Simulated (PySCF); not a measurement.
# NMR data sheet: C$_{5}$H$_{10}$F$_{2}$OSi

```yaml
Formula: C5H10F2OSi
SMILES: FC(F)[C@@H]1COCC[SiH2]1
InChI: InChI=1S/C5H10F2OSi/c6-5(7)4-3-8-1-2-9-4/h4-5H,1-3,9H2/t4-/m0/s1
Point_group_of_the_computed_structure: C1
Degrees_of_unsaturation: 1
Carbon_signals: 5
Proton_signals: 10
```

Structure with atom numbers: `[F:1][CH:2]([F:3])[C@@H:4]1[CH2:5][O:6][CH2:7][CH2:8][SiH2:9]1`. Each H is labelled by its parent atom. Ha(C5), Ha(C7), Ha(C8), Ha(Si9) are cis to C2 on the ring; Hb(C5), Hb(C7), Hb(C8), Hb(Si9) are trans to C2 on the ring.

- shieldings: GIAO PBE0/pcSseg-1
- geometry from PBE0-D3(BJ)/def2-SVP
- code: PySCF
- single conformer, gas phase, relativity neglected

Scale: 1H and 13C and 29Si against TMS; 19F against CFCl3; H2O for 17O (reference shieldings calculated alike).

| carbon | δC, type | δH (multiplicity) | HMBC from (2–3 bonds) | span of the C tensor (ppm) |
| --- | --- | --- | --- | --- |
| C2 | 119.7, CH | 5.79 (m) | Hb(C5), Hb(Si9), Ha(Si9), Ha(C5), H(C4) | 40 |
| C4 | 30.4, CH | 1.30 (m) | H(C2), Hb(C5), Hb(Si9), Ha(Si9), Ha(C5), Hb(C8), Ha(C8) | 46 |
| C5 | 66.4, CH2 | Ha(C5) 3.36 (m); Hb(C5) 4.56 (m) | H(C2), Hb(C7), Hb(Si9), Ha(Si9), Ha(C7), H(C4) | 79 |
| C7 | 68.9, CH2 | Hb(C7) 4.24 (m); Ha(C7) 3.18 (m) | Hb(C5), Hb(Si9), Ha(Si9), Ha(C5), Hb(C8), Ha(C8) | 77 |
| C8 | 9.4, CH2 | Hb(C8) 0.98 (m); Ha(C8) 0.53 (m) | Hb(C7), Hb(Si9), Ha(Si9), Ha(C7), H(C4) | 34 |

Other nuclei:
| atoms | nucleus | environment | δ (ppm) | σ (ppm) |
| --- | --- | --- | --- | --- |
| Hb(Si9) | 1H | hydrogen on a silicon bonded to 2 C, in a 6-membered ring | 4.18 | 27.08 |
| Ha(Si9) | 1H | hydrogen on a silicon bonded to 2 C, in a 6-membered ring | 4.15 | 27.12 |
| F3 | 19F | fluorine of a CF2 group | -134.0 | 311.3 |
| F1 | 19F | fluorine of a CF2 group | -135.2 | 312.4 |
| Si9 | 29Si | silicon bonded to 2 C, 2 H, in a 6-membered ring | -46.7 | 398.7 |
| O6 | 17O | ether oxygen | 43.3 | 291.2 |

1. Carbon types of the structure: 2 × CH, 3 × CH2, leaving 2 H on heteroatoms.
2. δC 119.7: sp3 CH bonded to 2 F; 2 electronegative neighbours deshield it.
3. δC 68.9, 66.4: sp3 CH2 bonded to O; pulled downfield by the heteroatom.
4. δC 9.4: sp3 CH2 bonded to Si; an electropositive neighbour leaves it electron-rich and shielded.
5. δH 5.79: hydrogen on an sp3 CH bonded to 2 F; its carbon carries F, an electronegative neighbour.
6. δH 4.56, 4.24, 3.36, 3.18: hydrogen on an sp3 CH2 bonded to O; its carbon carries O, hence the downfield position.

Splittings by 19F in the carbon and heteronuclear signals aren't shown, as no couplings were computed. Shifts are as computed. Against solution values, carbons near 30 ppm lie about +2 ppm off and those near 130 ppm about +5 ppm. Of 1309 compounds with measured shifts, 239 miss one by over three times the rms of a fit or turn the order of signals round; such compounds aren't used in these exercises. Unscaled 19F shifts against computed CFCl3 carry errors that often reach 10 to 50 ppm. Experimental scales use liquid or dissolved standards, which lie at an offset from isolated H2O (liquid H2O: subtract about 36 ppm). No couplings were computed; multiplicities are counted from neighbouring protons, with m where these are inequivalent, close in shift, in a saturated or five-membered ring or joined by F or P, and br s for small geminal =CH2 splittings.

Time and hardware: the PBE0/pcSseg-1 NMR shielding run behind this (19 atoms in its input) needed 95 s of wall time on one thread of Intel Xeon at 2.5 GHz, with a peak memory of 0.91 GiB. The host was shared with other jobs, which can slow a run.
